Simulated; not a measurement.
Tb II, 64 electrons, occupied as [Xe] 4f9 6s1 (the NIST ground configuration).

All-electron calculation, Dirac Kohn-Sham, LDA (Slater exchange, Perdew-Wang correlation), spin-unpolarised, spherical densities, point nucleus; open shells are shared between the two j in proportion to 2j + 1; speed of light set to 116.481 atomic units (0.85 times the physical value, a model run). Program: a radial shooting solver on a logarithmic mesh with Libxc functionals.

Energy parts (eV):
part                      energy
total                 -324732.90
kinetic                370725.81
electron-nucleus      -813800.05
Hartree                125257.87
exchange-correlation    -6916.53

Orbitals (lengths in bohr, moments of r in powers of bohr; <r^-3> diverges for s and p1/2):
orbital     occ.  eigenvalue (eV)  <r^-3>
1s1/2          2        -53227.53       -
2s1/2          2        -8967.145       -
2p1/2          2        -8516.074       -
2p3/2          4        -7416.130   10880
3s1/2          2        -1997.611       -
3p1/2          2        -1803.867       -
3p3/2          4        -1575.921    2359
3d3/2          4        -1253.143   395.2
3d5/2          6        -1206.556   333.3
4s1/2          2        -404.5842       -
4p1/2          2        -328.8968       -
4p3/2          4        -277.5965   531.1
4d3/2          4        -157.3290   75.76
4d5/2          6        -148.6870   62.51
4f5/2    3.85714          -9.0399   8.282
4f7/2    5.14286          -7.9925   7.777
5s1/2          2         -57.4383       -
5p1/2          2         -36.7913       -
5p3/2          4         -30.1061   67.05
6s1/2          1          -9.3183       -

The highest occupied level is 4f7/2 at -7.993 eV. The density falls to 0.001 e/bohr^3 at r = 4.41 bohr.

Run time: the calculation behind this took 0.18 s of wall time on one thread (processor not recorded).
